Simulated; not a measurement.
A nudged elastic band was laid between two geometries of CHF$_{2}$NSi (6 atoms, charge 0, multiplicity 1).

Level of theory: RKS B3LYP-D4/cc-pVDZ.

```yaml
movable_images: 5
climbing_image: yes
spring: 5.0 eV/Å²
optimiser: quadratic models (default)
start_path: through a guess of the saddle point
force_threshold: 0.05 eV/Å
iteration_limit: 60
end_points: relaxed
```

First end point:

```xyz
6
Properties=species:S:1:pos:R:3
N 0.367 -2.329 0.731
C 0.196 -1.234 0.380
Si -0.076 0.528 -0.120
F -1.430 0.573 -1.023
F 1.183 0.968 -1.052
H -0.199 1.430 1.038
```

Last end point:

```xyz
6
Properties=species:S:1:pos:R:3
N 0.438 -2.510 1.432
C 0.003 -1.546 0.959
Si -0.216 2.162 -1.299
F -1.040 1.055 -0.350
F 1.259 1.421 -1.304
H -0.402 -0.646 0.517
```

(1) Which bonds break or form, and what moves?

(2) What energy profile does the band end with?

(3) What is the geometry of the highest image?

The band took 23 iterations and roughly 5 core-minutes.

Answers

(1) Bonds broken: C2–Si3, Si3–H6. Bonds formed: C2–H6. CHF2NSi becomes F2Si + HCN (or HNC).

(2) The run converged. The highest image is number 2 of 0 to 6, 3.63 eV above the first end and 2.38 eV above the last; the last end lies 1.26 eV above the first. Neighbouring images differ by up to 3.0 eV, so the band resolves the path poorly. A vibrational analysis at the climbing image gives one clearly imaginary mode, 1141i cm⁻¹: a first-order saddle point. The orbitals stay closed-shell, which can raise the energy where a bond breaks towards radicals; this wasn't checked here.

```tsv
image	path coordinate (Å)	energy (eV)	C2–Si3 (Å)	Si3–H6 (Å)	C2–H6 (Å)
0	0.00	0.00	1.85	1.47	2.77
1	0.85	0.62	1.87	1.45	2.23
2	1.69	3.63	2.29	1.58	1.43
3	2.57	1.70	3.06	2.32	1.08
4	3.45	1.45	3.84	3.12	1.07
5	4.32	1.28	4.05	3.20	1.08
6	5.20	1.26	4.35	3.35	1.08
```

(3) 
```xyz
6
Properties=species:S:1:pos:R:3:forces:R:3
N 0.248 -2.066 1.142 0.00 0.00 0.00
C 0.128 -1.114 0.463 0.00 0.00 0.00
Si -0.102 1.047 -0.254 0.00 0.00 -0.01
F -1.433 0.822 -1.178 0.00 0.00 0.00
F 1.172 1.067 -1.279 0.00 0.00 0.00
H 0.030 0.180 1.060 0.00 -0.01 0.00
```

The run took 5.5 min on 1 thread of Arm Neoverse V1, on a shared host, peak memory 0.15 GiB.
